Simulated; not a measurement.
Values are calculated unless marked as measured or tabulated.
Yb4+, configuration [Xe] 4f12 (the NIST ground configuration).

Level of theory: Dirac Kohn-Sham, PBE, spin-unpolarised, spherical densities, point nucleus; open shells fill j = l - 1/2 first (a radial shooting solver on a logarithmic mesh with Libxc functionals).

Energy parts (eV):
part                      energy
total                 -382936.09
kinetic                425548.66
electron-nucleus      -947468.64
Hartree                146948.81
exchange-correlation    -7964.93

Orbitals (lengths in bohr, moments of r in powers of bohr; r(90%) holds 90 % of the orbital's charge):
1s1/2: occ. 2; eigenvalue (eV) -61223.51; r(90%) 0.0357; <1/r> 80.67; <r^2> 0.0005298
2s1/2: occ. 2; eigenvalue (eV) -10412.93; r(90%) 0.129; <1/r> 19.47; <r^2> 0.008151
2p1/2: occ. 2; eigenvalue (eV) -9933.244; r(90%) 0.114; <1/r> 19.44; <r^2> 0.005860
2p3/2: occ. 4; eigenvalue (eV) -8886.244; r(90%) 0.124; <1/r> 16.69; <r^2> 0.007073
3s1/2: occ. 2; eigenvalue (eV) -2391.655; r(90%) 0.318; <1/r> 7.136; <r^2> 0.05359
3p1/2: occ. 2; eigenvalue (eV) -2180.268; r(90%) 0.310; <1/r> 7.050; <r^2> 0.04946
3p3/2: occ. 4; eigenvalue (eV) -1958.082; r(90%) 0.329; <1/r> 6.344; <r^2> 0.05621
3d3/2: occ. 4; eigenvalue (eV) -1598.813; r(90%) 0.302; <1/r> 6.232; <r^2> 0.04403
3d5/2: occ. 6; eigenvalue (eV) -1550.292; r(90%) 0.307; <1/r> 6.062; <r^2> 0.04589
4s1/2: occ. 2; eigenvalue (eV) -515.9260; r(90%) 0.700; <1/r> 2.991; <r^2> 0.2679
4p1/2: occ. 2; eigenvalue (eV) -430.3582; r(90%) 0.720; <1/r> 2.882; <r^2> 0.2786
4p3/2: occ. 4; eigenvalue (eV) -379.7713; r(90%) 0.766; <1/r> 2.637; <r^2> 0.3154
4d3/2: occ. 4; eigenvalue (eV) -239.0628; r(90%) 0.826; <1/r> 2.419; <r^2> 0.3513
4d5/2: occ. 6; eigenvalue (eV) -229.7980; r(90%) 0.843; <1/r> 2.360; <r^2> 0.3655
5s1/2: occ. 2; eigenvalue (eV) -103.3438; r(90%) 1.67; <1/r> 1.152; <r^2> 1.518
5p1/2: occ. 2; eigenvalue (eV) -78.7181; r(90%) 1.86; <1/r> 1.033; <r^2> 1.850
5p3/2: occ. 4; eigenvalue (eV) -71.4577; r(90%) 1.99; <1/r> 0.9525; <r^2> 2.116
4f5/2: occ. 6; eigenvalue (eV) -57.8225; r(90%) 1.17; <1/r> 1.857; <r^2> 0.6091
4f7/2: occ. 6; eigenvalue (eV) -56.3474; r(90%) 1.18; <1/r> 1.831; <r^2> 0.6289

The highest occupied level is 4f7/2 at -56.347 eV. The density falls to 0.001 e/bohr^3 at r = 2.93 bohr.

Cost: the calculation behind this took 0.17 s on one thread (processor not recorded).
